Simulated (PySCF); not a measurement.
Isomers of C5H8ClFO, mass 138.025 u with the commonest isotopes. The calculation used CAM-B3LYP/def2-SVPD in PySCF (dipole) on a GFN2-xTB geometry, gas phase. One conformer each, none proved a minimum here; rigid rotors.

**Question.** Order these by rotational constant A, smallest first.
A. `[CH3:1][CH2:2][C@:3]([CH3:4])([F:5])[C:6](=[O:7])[Cl:8]` with C1–C2–C3–C4 -178°, C2–C3–C6–O7 120°
B. `[CH3:1][C:2]([CH3:3])([CH2:4][F:5])[C:6](=[O:7])[Cl:8]` with C1–C2–C4–F5 61°, C1–C2–C6–O7 119°
C. `[F:1][CH2:2][O:3][C@@H:4]1[CH2:5][CH2:6][C@@H:7]1[Cl:8]` with F1–C2–O3–C4 69°, C2–O3–C4–C5 -179°, O3–C4–C5–C6 -129°, C4–C5–C6–C7 10°, C5–C6–C7–Cl8 106°, O3–C4–C7–C6 125°

**Answer.** A (2036 MHz), C (2486 MHz), B (3000 MHz).

**Question.** Order these by rotational constant C, largest first.
A. `[CH3:1][C:2]([CH3:3])([CH2:4][F:5])[C:6](=[O:7])[Cl:8]` with C1–C2–C4–F5 61°, C1–C2–C6–O7 119°
B. `[CH3:1][CH2:2][C@:3]([CH3:4])([F:5])[C:6](=[O:7])[Cl:8]` with C1–C2–C3–C4 -178°, C2–C3–C6–O7 120°
C. `[F:1][CH2:2][O:3][C@@H:4]1[CH2:5][CH2:6][C@@H:7]1[Cl:8]` with F1–C2–O3–C4 69°, C2–O3–C4–C5 -179°, O3–C4–C5–C6 -129°, C4–C5–C6–C7 10°, C5–C6–C7–Cl8 106°, O3–C4–C7–C6 125°

**Answer.** B (1291 MHz), A (979.0 MHz), C (938.3 MHz).

**Question.** Order these by rotational constant B, largest first.
A. `[CH3:1][CH2:2][C@:3]([CH3:4])([F:5])[C:6](=[O:7])[Cl:8]` with C1–C2–C3–C4 -178°, C2–C3–C6–O7 120°
B. `[F:1][CH2:2][O:3][C@@H:4]1[CH2:5][CH2:6][C@@H:7]1[Cl:8]` with F1–C2–O3–C4 69°, C2–O3–C4–C5 -179°, O3–C4–C5–C6 -129°, C4–C5–C6–C7 10°, C5–C6–C7–Cl8 106°, O3–C4–C7–C6 125°
C. `[CH3:1][C:2]([CH3:3])([CH2:4][F:5])[C:6](=[O:7])[Cl:8]` with C1–C2–C4–F5 61°, C1–C2–C6–O7 119°

**Answer.** A (1402 MHz), B (1247 MHz), C (1101 MHz).

```json
{"SMILES": "CC(C)(CF)C(=O)Cl", "point group": "Cs", "Ia (u·Å²)": "168.45", "Ib (u·Å²)": "459.20", "Ic (u·Å²)": "516.24", "κ": "-0.88", "μa (D)": "0.52", "μb (D)": "1.45", "μc (D)": "0.00"}
{"SMILES": "FCO[C@@H]1CC[C@@H]1Cl", "point group": "C1", "Ia (u·Å²)": "203.25", "Ib (u·Å²)": "405.40", "Ic (u·Å²)": "538.59", "κ": "-0.60", "μa (D)": "1.32", "μb (D)": "1.03", "μc (D)": "0.98"}
{"SMILES": "CC[C@](C)(F)C(=O)Cl", "point group": "C1", "Ia (u·Å²)": "248.25", "Ib (u·Å²)": "360.56", "Ic (u·Å²)": "391.45", "κ": "-0.70", "μa (D)": "0.82", "μb (D)": "1.01", "μc (D)": "3.05"}
```

Run times: 3 timed runs behind this (TDDFT CAM-B3LYP/def2-SVPD; inputs of 16 atoms) needed 2.2 to 3.1 min of wall time each, on one thread of Intel Xeon at 2.5 GHz (where recorded). Some hosts were shared with other jobs.
